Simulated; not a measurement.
Which isomer of CH3AuSSi gives these data?

These gas-phase data were calculated for one isomer of CH3AuSSi at PBE0-D3(BJ)/def2-SVP (harmonic, unscaled wavenumbers; equilibrium rotational constants with average atomic masses):

```
rotational constants            : 4.26, 1.031, 0.8348 GHz
all wavenumbers above 1500 cm⁻¹ : 3188, 3162, 3054
```

Candidates:

(1) `[Au][Si@H]1CS1`, a singlet
(2) `C[Si](=S)[Au]`, a singlet

Which structure fits?

Candidate (2). No mode falls between 2000 and 2380 cm⁻¹, where the Si–H stretch of (1) would stand.

The same quantities for all candidates:

```
     rotational constants (GHz)  wavenumbers above 1500 cm⁻¹  E above the lowest, PBE0-D3(BJ)/def2-SVP (kcal/mol)
(1)       7.974, 0.8768, 0.8495             3225, 3126, 2246                                                 20.2
(2)         4.26, 1.031, 0.8348             3188, 3162, 3054                                                  0.0
```

Harmonic stretches to hydrogen usually lie a few per cent above observed fundamentals. Atoms past krypton carry core potentials. Programs: an electronic-structure code.

Time and hardware: 4 timed runs behind this (inputs of 7 atoms) took 13 to 77 s of wall time each, on 2 threads of Arm Neoverse V1. Launch command: `dft run input.yaml --threads 2 --pin off --max-ram 4350MiB --events-out events.jsonl --progress --plain --runs-dir runs`. The hosts were shared, so the times are rough. The program was a development build.
